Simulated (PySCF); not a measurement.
One of the candidates below gave these computed data.

All candidates are C5H12OSSi.

| technique | computed result |
| --- | --- |
| 1H NMR | chemical shifts (computed TMS as zero) by class: 4.49 (1 H), 4.45 (3 H), 4.14 (1 H), 3.58 (1 H), 1.86 (1 H), 1.78 (1 H), 1.64 (1 H), 1.64 (1 H), 1.41 (1 H), 1.30 (1 H) ppm [GIAO PBE0/pcSseg-1] |
| NMR, other nuclei | isotropic shieldings of nuclei other than C and H, by class: 255 (1 O), 418 (1 Si), 592 (1 S) ppm [GIAO PBE0/pcSseg-1] |
| 13C NMR | chemical shifts (computed TMS as zero) by class: 80.9 (1 C), 72.4 (1 C), 39.9 (1 C), 28.7 (1 C), 27.0 (1 C) ppm [GIAO PBE0/pcSseg-1] |
| Rotational structure | rotational constants A, B, C: 2.562, 1.008, 0.852 GHz [GFN2-xTB] |
| Dipole | 3.38 D [PBE0/pcSseg-1] |

Electronic properties: PySCF, gas phase, density fitting. Levels stand in brackets. Isolated species at its GFN2-xTB geometry (one conformer only). NMR values are class means; diastereotopic atoms form classes of their own.

Question: Which candidate is it?
A. `CC(C)[C@@H]1CO[SiH2]S1`
B. `CC/C=C\[Si@@H](O)SC`
C. `CO[C@@H]1[C@H](C)[Si@H]1SC`
D. `[SiH3]S[C@@H]1CCCCO1`

Answer: D. It is `[SiH3]S[C@@H]1CCCCO1`. Numbering: `[SiH3:1][S:2][C@@H:3]1[CH2:4][CH2:5][CH2:6][CH2:7][O:8]1`. Its formula, C5H12OSSi, gives 1 degree of unsaturation: 1 ring and 0 π bonds in the structure found. 5 carbons fall into 5 classes; from least to most shielded: ring sp3 carbon bound to oxygen [C3] (80.9 ppm), ring sp3 carbon bound to oxygen [C7] (72.4 ppm), ring CH2 carbon [C4] (39.9 ppm), ring CH2 carbon [C6] (28.7 ppm), ring CH2 carbon [C5] (27.0 ppm). Hydrogen classes from least to most shielded: 1 H on an sp3 carbon bound to oxygen, C3 (4.49 ppm), 3 H on an SiH3 silicon, Si1 (4.45 ppm), 1 H on an sp3 carbon bound to oxygen, C7 (4.14 ppm), 1 H on an sp3 carbon bound to oxygen, C7 (3.58 ppm), 1 H on a ring CH2 carbon, C5 (1.86 ppm), 1 H on a ring CH2 carbon, C4 (1.78 ppm), 1 H on a ring CH2 carbon, C4 (1.64 ppm), 1 H on a ring CH2 carbon, C6 (1.64 ppm), 1 H on a ring CH2 carbon, C5 (1.41 ppm), 1 H on a ring CH2 carbon, C6 (1.30 ppm). The other shieldings belong to: 255 ppm, cyclic ether oxygen [O8]; 418 ppm, SiH3 silicon [Si1]; 592 ppm, sulfur bonded to C and Si [S2]. The optimised geometry has point group C1 and is an asymmetric top.

The others, at the same levels:
- `CC/C=C\[Si@@H](O)SC` fails: its computed 13C shifts are 169.8 (1 C), 127.7 (1 C), 32.7 (1 C), 17.3 (1 C), 11.6 (1 C) ppm, 1H shifts are 7.25 (1 H), 5.68 (1 H), 5.60 (1 H), 3.24 (1 H), 2.08 (1 H), 1.92 (3 H), 1.51 (1 H), 1.18 (3 H) ppm and rotational constant A is 1.876 GHz (against 2.562 GHz).
- `CO[C@@H]1[C@H](C)[Si@H]1SC` fails: its computed 13C shifts are 75.3 (1 C), 64.4 (1 C), 23.8 (1 C), 16.4 (1 C), 11.7 (1 C) ppm, 1H shifts are 4.25 (1 H), 3.66 (1 H), 3.52 (3 H), 2.06 (3 H), 1.63 (1 H), 1.36 (3 H) ppm and rotational constant A is 2.367 GHz (against 2.562 GHz).
- `CC(C)[C@@H]1CO[SiH2]S1` fails: its computed 13C shifts are 74.9 (1 C), 62.5 (1 C), 37.2 (1 C), 27.0 (1 C), 22.4 (1 C) ppm, 1H shifts are 5.65 (1 H), 5.48 (1 H), 4.46 (1 H), 3.45 (1 H), 3.09 (1 H), 1.50 (1 H), 1.27 (3 H), 0.92 (3 H) ppm and rotational constant A is 2.767 GHz (against 2.562 GHz).

Each candidate is one conformer, not necessarily the lowest. Dipoles, sizes and rotational constants follow the conformer. The torsions of the flexible species, by atom-mapped SMILES:
- `[CH3:1][CH2:2]/[CH:3]=[CH:4]\[Si@@H:5]([OH:6])[S:7][CH3:8]`: C1–C2–C3–C4 102°, C3–C4–Si5–O6 -58°, C4–Si5–S7–C8 52°, H–O6–Si5–C4 149°
- `[CH3:1][O:2][C@@H:3]1[C@H:4]([CH3:5])[Si@H:6]1[S:7][CH3:8]`: C1–O2–C3–C4 160°, C4–Si6–S7–C8 -81°

The conformers of `[SiH3]S[C@@H]1CCCCO1` and `CC(C)[C@@H]1CO[SiH2]S1` aren't listed.

Cost: 4 timed runs behind this (PBE0/pcSseg-1 NMR shielding; inputs of 20 atoms) needed 25 s to 1.9 min of wall time each, on one thread of various AMD EPYC, Arm Neoverse and Intel Xeon processors (where recorded). Some hosts were shared with other jobs.
